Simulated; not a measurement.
Input:
A basis named .json is the Basis Set Exchange file of that set.

Input:
```yaml
crystal:
  periodic: [false, false, false]
  atoms:
    - {symbol: C, position_ang: [-0.00000000, -0.00000000, -0.62355895]}
    - {symbol: C, position_ang: [0.00000000, 0.00000000, 0.62355895]}
basis:
  gaussian:
    orbitals: def2-TZVPPD.json
    fitting: {mean_field: def2-universal-jkfit, correlation: def2-TZVPPD-RIFIT.json}
magnetization: {spin_polarized: true, initial_magnetization: 2}
correlation: {method: mp2, electrons: outside_noble_gas}
```

Problem. What final total energy does it print?

Solution. -75.71039 Eh (RI-MP2/def2-TZVPPD). The basis has 74 functions.

This state (charge 0, triplet) is run at the relaxed geometry of the species with charge 0 and multiplicity 1, and is a spin state other than that species' own.
